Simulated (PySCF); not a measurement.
Mo(CO)6, C6MoO6 (singlet state).
Bonds: Mo1–C2, Mo1–C4, Mo1–C6, Mo1–C8, Mo1–C10, Mo1–C12, C2–O3, C4–O5, C6–O7, C8–O9, C10–O11, C12–O13.

Computed with PySCF, PBE0-D3(BJ)/def2-SVP geometry optimisation, gas phase, def2 core potentials past Kr.

(1) How far are the bound atoms from Mo1?

(2) List the angles at Mo1.

(3) What is the shape at Mo1?

(4) What are the other bond lengths?

(5) Give some angles away from the centre.

(6) What are the rotational constants (commonest isotopes, rigid rotor)?

Answers

(1) 6 atoms: C8 2.053 Å, C4 2.053 Å, C12 2.053 Å, C10 2.053 Å, C2 2.053 Å, C6 2.053 Å. The nearest atom not counted as bound is O9, at 3.19 Å (others tie with it).

(2) 
```
      angle  degrees  distance of the outer atoms (Å)
C10–Mo1–C12    179.9                             4.11
  C2–Mo1–C4    179.8                             4.11
  C6–Mo1–C8    179.8                             4.11
  C2–Mo1–C6     90.2                             2.91
 C4–Mo1–C12     90.2                             2.91
 C8–Mo1–C10     90.1                             2.91
 C6–Mo1–C10     90.0                             2.90
  C2–Mo1–C8     90.0                             2.90
 C2–Mo1–C12     90.0                             2.90
  C4–Mo1–C6     90.0                             2.90
 C4–Mo1–C10     90.0                             2.90
 C8–Mo1–C12     90.0                             2.90
 C6–Mo1–C12     89.9                             2.90
 C2–Mo1–C10     89.9                             2.90
  C4–Mo1–C8     89.9                             2.90
```

(3) Octahedral: the three widest angles are 179.9°, 179.8° and 179.8°, the others run from 89.9° to 90.2°.

(4) C2–O3 and 5 like bonds 1.141 Å.

(5) Mo1–C2–O3 179.9°.

(6) A = 591.2, B = 591.1, C = 590.9 MHz: a spherical top.

Point group: Oh (every atom within 0.08 Å of its image). Charge 0, singlet. Not checked by PBE0-D3(BJ)/def2-SVP frequencies.

Timing: the PBE0-D3(BJ)/def2-SVP geometry optimisation behind this (13 atoms in its input) took 3 min of wall time on one thread of Arm Neoverse V1, with a peak memory of 0.96 GiB. The host was shared with other jobs, which can slow a run.
